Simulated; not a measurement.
Results of a calculation; reference values are marked as such.
All-electron atom: the einsteinium ion Es25+ in [Xe] 4f14 5d6.

Level of theory: non-relativistic Kohn-Sham, PBE, spin-polarised, spherical densities, point nucleus; open shells are filled with parallel spins first (spin-orbit coupling, left out, can overturn this in heavy ions); relativity is left out, which matters for an element this heavy (a radial shooting solver on a logarithmic mesh with Libxc functionals).

Energy parts (Ry):
part                        energy
total                  -60630.0065
kinetic                 60620.8077
electron-nucleus      -140329.3481
Hartree                 20009.0798
exchange-correlation     -930.5458

Orbitals (lengths in bohr, moments of r in powers of bohr):
orbital  occ.  eigenvalue (Ry)       <r^4>
1s up       1        -8645.440   2.438e-07
1s down     1        -8645.437   2.438e-07
2s up       1        -1560.684  0.00003768
2s down     1        -1560.572  0.00003768
2p up       3        -1515.202  0.00002325
2p down     3        -1515.114  0.00002325
3s up       1        -437.1449    0.001180
3s down     1        -437.0938    0.001180
3p up       3        -414.5819    0.001016
3p down     3        -414.5332    0.001015
3d up       5        -372.4743   0.0006371
3d down     5        -372.3994   0.0006371
4s up       1        -147.4721     0.02119
4s down     1        -147.4002     0.02114
4p up       3        -136.7678     0.02136
4p down     3        -136.6885     0.02130
4d up       5        -116.7632     0.02108
4d down     5        -116.6651     0.02101
4f up       7        -88.90385     0.01865
4f down     7        -88.80440     0.01853
5s up       1        -64.58192      0.2723
5s down     1        -64.12037      0.2725
5p up       3        -59.96507      0.3010
5p down     3        -59.50286      0.3017
5d up       5        -51.60137      0.3705
5d down     1        -51.14337      0.3728

The highest occupied level is 5d down at -695.84 eV. Virial ratio -V/T = 2.00015. The electron density at the nucleus is 7.021e+05 e/bohr^3. Summed over all electrons, <r^2> = 10.88 bohr^2, which gives a Langevin (diamagnetic) susceptibility term of -8.61 x 10^-6 cm^3/mol.

Timing: the calculation behind this needed 0.29 s of wall time on one thread (processor not recorded).
